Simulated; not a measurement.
Hs IV, configuration [Rn] 5f14 6d4 7s1. Calculated with a radial shooting solver on a logarithmic mesh with Libxc functionals: Dirac Kohn-Sham, Slater X-alpha with alpha = 0.941, spin-unpolarised, spherical densities, finite nucleus; open shells are shared between the two j in proportion to 2j + 1; Fermi nuclear charge, rms radius 5.97 fm (estimated from 0.836 A^(1/3) + 0.57 fm).

X-ray form factor f0, the Fourier transform of the density (f0(0) = 105):

sin(theta)/lambda (1/angstrom)  f0 (electrons)
0.05                                   104.050
0.1                                    101.388
0.15                                    97.484
0.2                                     92.888
0.25                                    88.051
0.3                                     83.268
0.4                                     74.403
0.5                                     66.726
0.6                                     60.224
0.8                                     50.173
1                                       42.983
1.25                                    36.466
1.5                                     31.464
2                                       23.629

The run behind this took 0.29 s of wall time on one thread (processor not recorded).
